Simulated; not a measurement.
The numbers below are computed, except where a source is named.
Species: La2+. Configuration: [Xe] 5d0.5 6p0.5 (fractional occupations, a model configuration). Code: a radial shooting solver on a logarithmic mesh with Libxc functionals. Model: scalar-relativistic Kohn-Sham, PBEsol, spin-polarised, spherical densities, finite nucleus; open shells are filled with parallel spins first (spin-orbit coupling, left out, can overturn this in heavy ions); Fermi nuclear charge, rms radius 4.855 fm.

Unscreened Slater integrals over Kohn-Sham orbitals (eV). They are taken over the spin-up orbitals. Empty in this configuration: 6s.

| integral | value |
|---|---|
| F0(6p,6p) | 5.5280 |
| F2(6p,6p) | 3.0502 |
| F0(6p,5d) | 6.5536 |
| F2(6p,5d) | 2.5077 |
| G1(6p,5d) | 1.2887 |
| G3(6p,5d) | 1.0478 |
| F0(6p,5p) | 6.8987 |
| F2(6p,5p) | 1.8391 |
| G0(6p,5p) | 0.35747 |
| G2(6p,5p) | 0.49107 |
| F0(6p,5s) | 7.0048 |
| G1(6p,5s) | 0.58351 |
| F0(6p,6s) | 5.9666 |
| G1(6p,6s) | 3.7901 |
| F0(5d,5d) | 9.6850 |
| F2(5d,5d) | 5.0929 |
| F4(5d,5d) | 3.3855 |
| F0(5d,5p) | 11.136 |
| F2(5d,5p) | 5.4088 |
| G1(5d,5p) | 6.2737 |
| G3(5d,5p) | 3.8960 |
| F0(5d,5s) | 11.537 |
| G2(5d,5s) | 3.9660 |
| F0(5d,6s) | 7.5375 |
| G2(5d,6s) | 2.1133 |
| F0(5p,5p) | 13.758 |
| F2(5p,5p) | 7.4443 |
| F0(5p,5s) | 14.643 |
| G1(5p,5s) | 9.8344 |
| F0(5p,6s) | 8.0584 |
| G1(5p,6s) | 0.71398 |
| F0(5s,5s) | 15.784 |
| F0(5s,6s) | 8.2052 |
| G0(5s,6s) | 0.41502 |
| F0(6s,6s) | 6.6007 |

Derived for the open shells (J is the average intra-shell exchange parameter used in DFT+U). 5d: Racah B = F2/49 - 5 F4/441 = 0.06555 eV, C = 35 F4/441 = 0.2687 eV, C/B = 4.10, F4/F2 = 0.665, J = (F2 + F4)/14 = 0.6056 eV. 6p: J = F2/5 = 0.6100 eV.

Cost: the run behind this took 0.23 s on one thread of Arm Neoverse V2. The host was shared with other jobs.
